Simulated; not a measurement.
Effect of the nuclear size on neutral oganesson, [Rn] 5f14 6d10 7s2 7p6. Calculated with a radial shooting solver on a logarithmic mesh with Libxc functionals: Dirac Kohn-Sham, PBE, spin-unpolarised, spherical densities, finite nucleus; Fermi nuclear charge, rms radius 6.14 fm. The rms radius is varied about that value; shifts are against it.

| rms radius (fm) | total energy shift (eV) | density at nucleus (e/bohr^3) | 1s1/2 shift (meV) | 2s1/2 shift (meV) | 6s1/2 shift (meV) | 6p1/2 shift (meV) | 7s1/2 shift (meV) | 7p1/2 shift (meV) | 7p3/2 shift (meV) |
|---|---|---|---|---|---|---|---|---|---|
| 5.0431 | -1700 | 7.532e+07 | -581000 | -134000 | -779 | -151 | -137 | -18.5 | 5.37 |
| 5.8039 | -512 | 6.478e+07 | -176000 | -40400 | -235 | -45.8 | -41.3 | -5.62 | 1.63 |
| 6.1352 | 0 | 6.103e+07 | 0.000 | 0.000 | 0.000 | 0.000 | 0.000 | 0.000 | 0.000 |
| 6.5892 | 699 | 5.652e+07 | 240000 | 55000 | 320 | 62.7 | 56.2 | 7.69 | -2.23 |
| 7.0739 | 1440 | 5.237e+07 | 494000 | 113000 | 659 | 130 | 116 | 15.9 | -4.60 |

Slopes of the eigenvalues against <r^2> in GHz/fm^2, as finite differences over the two radii next to the reference (eigenvalue slopes, not the field-shift constants of lines): 1s1/2 1.03e+07, 2s1/2 2370000, 6s1/2 13800, 6p1/2 2700, 7s1/2 2420, 7p1/2 331, 7p3/2 -95.7.

Time and hardware: 5 timed runs behind this took 0.22 s of wall time each, on one thread (processor not recorded).
